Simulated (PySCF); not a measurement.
How methods differ on the ionisation energy of Po

Po [Xe] 4f14 5d10 6s2 6p4 (3P) → Po⁺ [Xe] 4f14 5d10 6s2 6p3 (4S), as a difference of total energies. Computed with PySCF 2.14 in x2c-TZVPPall, with scalar relativity by spin-free X2C-1e. Correlated levels: valence and next inner shell: [Kr] 4d10 4f14 frozen. The calculations carry no spin-orbit coupling.

```csv
method,ionisation energy (eV),difference from reference (eV)
UHF,7.287,-1.131
MP2 (valence and next inner shell),8.007,-0.411
SCS-MP2 (valence and next inner shell),8.003,-0.415
CCSD (valence and next inner shell),8.056,-0.362
CCSD(T) (valence and next inner shell),8.100,-0.318
```

Reference: 8.418 eV (measured; NIST Atomic Spectra Database, ionization energies).

Spin-orbit coupling is strong in these open shells (close to jj coupling). The scalar numbers leave it out and a first-order estimate fails, so it can dominate the gap to the real levels.

Errors of the correlated levels include the incompleteness of this basis and the frozen core.
